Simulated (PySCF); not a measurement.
Job file and geometry (Å, from PBE0-D3(BJ)/def2-SVP) of an NMR shielding run on SMILES CC#[N]->[Sn]([F])([F])([F])([F])<-[N]#CC, C₄H₆F₄N₂Sn, GIAO wB97X-D/pcSseg-1 Sn:def2-TZVP NMR shielding, core potentials past Kr, else non-relativistic, gas phase (PySCF); density fitting, a coarse starting grid and PySCF grid level 2 are the driver's defaults:

```
$ OMP_NUM_THREADS=1 python probes_run.py task.json out

{"job": {"kind": "nmr", "xc": "wB97X-D", "basis": {"default": "pcSseg-1", "Sn": "def2-TZVP"}, "pop": false}, "charge": 0, "multiplicity": 1}
Sn    -0.795606     0.034746    -0.822989
N     -0.891874     0.062272     1.536546
C     -1.685548     0.014991     2.371579
C     -2.708846    -0.046364     3.388895
H     -3.687415    -0.093235     2.888055
H     -2.668854     0.849862     4.023452
H     -2.575227    -0.944232     4.008178
F     -0.542067     0.008862    -2.739886
N      1.561056     0.115540    -0.843330
C      2.467918     0.056177    -1.552313
C      3.583813    -0.016540    -2.467116
H      3.197513     0.062673    -3.494151
H      4.105534    -0.976722    -2.350776
H      4.284498     0.808791    -2.278786
F     -2.719701    -0.044832    -0.628602
F     -0.558074     1.924007    -0.522683
F     -0.395650    -1.816596    -0.455813
```

Task: What does the program print?

Result: 
```
coarse grid: 75024 points
cycle   1  E = -876.6092462122  dE = -3.389e+01  |g| = 3.026e+00  |ddm| = 3.126e+01
cycle   2  E = -828.0658751064  dE =  4.854e+01  |g| = 1.203e+01  |ddm| = 3.578e+01
cycle   3  E = -878.9246773082  dE = -5.086e+01  |g| = 1.161e+00  |ddm| = 3.483e+01
cycle   4  E = -879.0293808578  dE = -1.047e-01  |g| = 9.161e-01  |ddm| = 1.524e+00
cycle   5  E = -879.1436409119  dE = -1.143e-01  |g| = 1.702e-01  |ddm| = 5.467e-01
cycle   6  E = -879.1489826375  dE = -5.342e-03  |g| = 9.908e-02  |ddm| = 1.599e-01
cycle   7  E = -879.1508286895  dE = -1.846e-03  |g| = 2.344e-02  |ddm| = 7.815e-02
cycle   8  E = -879.1509437349  dE = -1.150e-04  |g| = 7.900e-03  |ddm| = 2.247e-02
cycle   9  E = -879.1509561882  dE = -1.245e-05  |g| = 3.259e-03  |ddm| = 6.962e-03
cycle  10  E = -879.1509579625  dE = -1.774e-06  |g| = 1.078e-03  |ddm| = 2.343e-03
final grid: 159512 points
cycle  11  E = -879.1476057136  dE = -1.123e-05  |g| = 2.286e-03  |ddm| = 1.607e-02
cycle  12  E = -879.1476055760  dE =  1.376e-07  |g| = 2.561e-03  |ddm| = 3.533e-03
cycle  13  E = -879.1476064818  dE = -9.058e-07  |g| = 3.778e-04  |ddm| = 1.785e-03
cycle  14  E = -879.1476065045  dE = -2.265e-08  |g| = 1.229e-04  |ddm| = 2.765e-04
cycle  15  E = -879.1476065075  dE = -3.002e-09  |g| = 7.532e-05  |ddm| = 1.128e-04
cycle  16  E = -879.1476065088  dE = -1.375e-09  |g| = 1.339e-05  |ddm| = 5.446e-05
cycle  17  E = -879.1476065089  dE = -9.459e-11  |g| = 8.654e-06  |ddm| = 2.192e-05
converged SCF energy = -879.1476065089

GIAO shielding tensors (ppm)
atom      isotropic    diamagn.    paramagn.     s11        s22        s33       span
  0 Sn         nan         nan         nan        nan        nan        nan        nan
  1 N        7.127     337.931    -330.804   -158.974   -141.853    322.210    481.184
  2 C       54.735     272.592    -217.857    -61.552    -48.395    274.153    335.704
  3 C      182.341     249.857     -67.516    173.290    174.808    198.926     25.636
  4 H       28.956      27.289       1.666     23.615     28.228     35.024     11.409
  5 H       29.384      25.879       3.505     24.375     27.045     36.733     12.359
  6 H       29.376      26.289       3.086     24.363     27.094     36.671     12.308
  7 F      321.720     475.736    -154.016    251.487    273.037    440.636    189.150
  8 N        8.182     338.074    -329.892   -156.844   -141.829    323.220    480.063
  9 C       56.635     272.792    -216.157    -58.718    -47.109    275.733    334.450
 10 C      182.436     249.617     -67.181    173.509    174.841    198.958     25.449
 11 H       29.002      26.968       2.034     23.715     28.057     35.234     11.519
 12 H       29.339      26.541       2.798     24.314     27.189     36.513     12.199
 13 H       29.404      25.773       3.631     24.386     27.014     36.811     12.425
 14 F      321.224     475.937    -154.713    249.528    272.248    441.896    192.368
 15 F      287.131     476.601    -189.470    218.225    224.936    418.231    200.006
 16 F      283.478     477.465    -193.988    212.929    222.415    415.089    202.161
```

Task: Turn these shieldings into chemical shifts. δ = σ(ref) − σ, references computed at the same level: ¹⁵N (σref 263.98) vs NH3; ¹³C (σref 184.54), ¹H (σref 31.38) against TMS; CFCl3 for ¹⁹F (σref 187.16).

Result: Averaging equivalent atoms: N 1/8: 256.3; C 2/9: 128.9; C 3/10: 2.1; H 4/5/6/11/12/13: 2.14; F 15/16: -98.1; F 7/14: -134.3 ppm. No reference was computed at this level for Sn. Unscaled 19F shifts against computed CFCl3 carry errors that often reach 10 to 50 ppm. Experimental scales use liquid or dissolved standards, which lie at an offset from isolated NH3 (liquid NH3: subtract about 20 ppm). Unscaled 15N shifts of sp2 nitrogen come out 20 to 40 ppm too high even then.

Sn is described by an effective core potential, so it has no shielding of its own here; spin–orbit effects on the atoms bonded to it, which can be large, are absent, and the values of these neighbours are rough.

Size and cost of the density-fitted run: 250 basis functions, 2.5 min wall time on 1 thread of an AMD EPYC, shared host; peak memory 1.4 GiB.
